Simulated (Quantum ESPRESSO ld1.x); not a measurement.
The numbers below are computed, except where a source is named.
All-electron atom: Cf+ in [Rn] 5f10 7s1. Code: ld1.x of Quantum ESPRESSO 7.5. Model: Dirac Kohn-Sham, rPW86 exchange with PBE correlation, spin-unpolarised, spherical densities, point nucleus; open shells fill j = l - 1/2 first.

Unscreened Slater integrals over Kohn-Sham orbitals (eV). Large and small components are both included. Empty in this configuration: 6d3/2, 6d5/2, 7p1/2, 7p3/2.

F0(7p3/2,7p3/2): 4.7991
F2(7p3/2,7p3/2): 2.6318
F0(7p3/2,7p1/2): 5.1228
G2(7p3/2,7p1/2): 2.6263
F0(7p3/2,6d5/2): 5.6246
F2(7p3/2,6d5/2): 2.2938
G1(7p3/2,6d5/2): 1.7592
G3(7p3/2,6d5/2): 1.2470
F0(7p3/2,6d3/2): 5.6939
F2(7p3/2,6d3/2): 2.1972
G1(7p3/2,6d3/2): 1.5154
G3(7p3/2,6d3/2): 1.1045
F0(7p3/2,7s1/2): 5.4917
G1(7p3/2,7s1/2): 2.7087
F0(7p1/2,7p1/2): 5.5621
F0(7p1/2,6d5/2): 6.3034
G3(7p1/2,6d5/2): 1.8544
F0(7p1/2,6d3/2): 6.4051
G1(7p1/2,6d3/2): 2.5317
F0(7p1/2,7s1/2): 6.0952
G1(7p1/2,7s1/2): 3.9168
F0(6d5/2,6d5/2): 7.9137
F2(6d5/2,6d5/2): 4.0248
F4(6d5/2,6d5/2): 2.6082
F0(6d5/2,6d3/2): 8.1612
F2(6d5/2,6d3/2): 4.1405
G2(6d5/2,6d3/2): 4.1300
G4(6d5/2,6d3/2): 2.6784
F0(6d5/2,7s1/2): 7.2841
G2(6d5/2,7s1/2): 3.2209
F0(6d3/2,6d3/2): 8.4364
F2(6d3/2,6d3/2): 4.2926
F0(6d3/2,7s1/2): 7.4534
G2(6d3/2,7s1/2): 3.0846
F0(7s1/2,7s1/2): 6.8960

Timing: the calculation behind this took 1.1 s of wall time on one thread (processor not recorded).
